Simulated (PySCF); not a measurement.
Species: C₄H₉FOSi.
Z-matrix (Å and degrees, PBE0-D3(BJ)/def2-SVP geometry), rows numbered from 1:
```
F 
C   1  1.3722
C   2  1.5139  1  109.77
C   3  1.5313  2  113.76  1    59.58
C   4  1.5358  3  107.78  2   160.91
Si  5  1.8876  4  100.57  3   -35.41
O   3  1.4168  2  107.42  1  -179.92
H   2  1.1021  1  109.37  3  -120.98
H   2  1.1040  1  109.32  3   120.13
H   3  1.1091  2  108.20  1   -61.80
H   4  1.1045  3  108.35  2    42.30
H   4  1.1004  3  110.75  2   -74.76
H   5  1.1031  4  111.01  3    80.25
H   5  1.0993  4  112.75  3  -159.17
H   6  1.4927  5  115.38  4   -96.14
H   6  1.4925  5  114.90  4   136.09
```

The closed-shell ground state was solved at several levels (PySCF, density fitting, gas phase, non-relativistic).

```tsv
level	basis functions	HOMO (eV)	LUMO (eV)	gap (eV)	dipole (D)
wB97X-D/def2-SVPD	222	-9.97	1.97	11.94	1.65
PBE0/pcSseg-1	171	-8.02	0.48	8.50	1.64
```

(1) What might mPW1PW91/pcSseg-1 (171 basis functions) give for the same quantities?

(2) Over all these levels, which gives the widest orbital gap and which the narrowest?

(3) How far do the dipole and the HOMO energy spread over the levels?

Results:

(1) HOMO -8.07 eV, LUMO 0.50 eV, gap 8.57 eV, dipole 1.65 D.

(2) wB97X-D/def2-SVPD (range-separated hybrid) has the widest, 11.94 eV, and PBE0/pcSseg-1 (global hybrid, 25 % exact exchange) the narrowest, 8.50 eV. Functional and basis both differ between the two, so the spread mixes both effects.

(3) The dipole runs from 1.64 to 1.65 D (mean 1.65 D) and the HOMO from -9.97 to -8.02 eV.

One conformer stands for the species.

Wall-clock times with 16 atoms in the input: mPW1PW91/pcSseg-1 NMR shielding, 60 s; PBE0/pcSseg-1 NMR shielding, 71 s; TDDFT wB97X-D/def2-SVPD, 12 min. They ran on one thread of Intel Xeon at 2.5 GHz. The times give a sense of scale, and aren't a controlled comparison. The hosts were shared with other jobs.
